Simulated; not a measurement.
Reactions of `C=COCCC`.

Computed with an electronic-structure code on PBE0-D4/def2-TZVP structures; ΔE is electronic, products minus reactants. CCSD(T)/CBS adds triple-zeta CCSD(T) − MP2 to the extrapolated MP2 energy (def2 sets, frozen cores). This one scheme is used for every species. DFT in def2-TZVPP. B3LYP here is the variant with VWN-RPA as its local correlation; programs differ in this. For Ga outer-core shells are correlated without core-valence functions, which leaves a few kJ/mol of doubt a bond. Scalar relativity is left out up to krypton. One conformer a species, not always the lowest.

| reaction | PBE-D4 (eV) | B3LYP-D4 (eV) | ωB97M-V (eV) | CCSD(T)/CBS(def2) (eV) |
| --- | --- | --- | --- | --- |
| `C=COCCC` + H₂ → `C=COC` + `CC` | -0.50 | -0.54 | -0.50 | -0.48 |
| `C=COCCC` + `N=CS` → `C/N=C/S` + `C=COCC` | 0.18 | 0.17 | 0.23 | 0.23 |
| `C=COCCC` + CH₃OH → `C=COCOC` + `CC` | 0.10 | 0.07 | 0.11 | 0.17 |
| `C=COCCC` + `C=C(N)O` → `C=COC(=C)N` + `CCCO` | 0.31 | 0.29 | 0.31 | 0.29 |
| `C=COCCC` + `CC(=O)O` → `COC(C)=O` + `C=COCC` | 0.42 | 0.38 | 0.43 | 0.44 |
| `C=COCCC` + `BO` → `BOCC` + `C=COC` | 0.44 | 0.42 | 0.48 | 0.51 |
| `C=COCCC` + `N[SiH2]S` → `C=CS[SiH2]N` + `CCCO` | -0.04 | 0.00 | 0.01 | -0.05 |
| `C=COCCC` + `[F][GaH][F]` → `C[CH2][Ga]([F])[F]` + `C=COC` | -0.25 | -0.24 | -0.19 | -0.25 |

Largest T1 diagnostic: 0.015, for `[F][GaH][F]`.

Wall times of runs on species here (2 to 16 atoms): PBE-D4/def2-TZVPP single point (20 runs), 0.1 to 10 s each on 2 to 4 threads, plus one NVIDIA H100 GPU for 2 of the runs; PBE0-D4/def2-TZVP vibrational analysis (15 runs), 0.15 s to 2.7 min each on 2 to 4 threads. They ran on various AMD EPYC and Arm Neoverse processors (where recorded). Some hosts and some GPUs were shared, and the program was a development build.
